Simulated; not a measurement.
Cm95+, configuration 1s1 (the NIST ground configuration).

Calculated with a radial shooting solver on a logarithmic mesh with Libxc functionals: Dirac Kohn-Sham, PBE, spin-unpolarised, spherical densities, finite nucleus; Fermi nuclear charge, rms radius 5.8153 fm.

Energy parts (eV):
total: -145889.45
kinetic: 202332.37
electron-nucleus: -348384.27
Hartree: 1033.11
exchange-correlation: -870.66

Orbitals (lengths in bohr, moments of r in powers of bohr; <r^-3> diverges for s and p1/2):
| orbital | occ. | eigenvalue (eV) | <r^4> | <r> | <r^-3> | <1/r> |
|---|---|---|---|---|---|---|
| 1s1/2 | 1 | -145077.7 | 1.491e-07 | 0.01269 | - | 133.4 |

The highest occupied level is 1s1/2 at -145078 eV. The density falls to 0.001 e/bohr^3 at r = 0.10 bohr. The electron density at the nucleus is 3.477e+06 e/bohr^3. For comparison, the ionisation energy in NIST's Atomic Spectra Database is 145740 eV (theoretical). In exact Kohn-Sham theory the highest level is minus the ionisation energy, but local and semilocal functionals leave it too shallow, through self-interaction and a potential that decays too fast; potentials with the right tail come closer. Summed over all electrons, <r^2> = 0.0002272 bohr^2, which gives a Langevin (diamagnetic) susceptibility term of -0.00018 x 10^-6 cm^3/mol.

Beside tabulated values, note that spin-unpolarised runs miss the spin-polarisation part of the exchange energy of open shells.

Timing: the calculation behind this needed 0.02 s on one thread (processor not recorded).
